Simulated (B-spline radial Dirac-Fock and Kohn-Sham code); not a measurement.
X-ray scattering factor of Sg⁸²⁺

System: seaborgium as Sg⁸²⁺, configuration [Ar] 3d6 (predicted ground configuration).

Method: configuration-average Dirac-Fock orbitals. Computed with a radial atomic solver. f₀ is the Fourier transform of the spherical electron density, S the Waller-Hartree incoherent function, and s = sin θ/λ.

| s (Å⁻¹) | f₀ | S |
| --- | --- | --- |
| 0 | 24.000 | 0.000 |
| 0.03 | 23.998 | 0.001 |
| 0.04 | 23.997 | 0.003 |
| 0.05 | 23.996 | 0.004 |
| 0.07 | 23.992 | 0.008 |
| 0.09 | 23.986 | 0.013 |
| 0.12 | 23.975 | 0.023 |
| 0.15 | 23.962 | 0.036 |
| 0.2 | 23.932 | 0.064 |
| 0.26 | 23.885 | 0.107 |
| 0.33 | 23.815 | 0.172 |
| 0.43 | 23.687 | 0.291 |
| 0.57 | 23.454 | 0.506 |
| 0.74 | 23.090 | 0.840 |
| 0.96 | 22.496 | 1.378 |
| 1.25 | 21.530 | 2.237 |
| 1.63 | 20.015 | 3.547 |
| 2.12 | 17.813 | 5.379 |
| 2.76 | 14.863 | 7.738 |
| 3.59 | 11.488 | 10.415 |
| 4.67 | 8.401 | 13.127 |
| 6.09 | 6.277 | 15.659 |
| 7.92 | 5.011 | 17.860 |

f₀ starts at the number of electrons, 24, and has fallen to half at s ≈ 3.46 Å⁻¹. The sum of ⟨r²⟩ over the electrons is 0.2319 bohr².
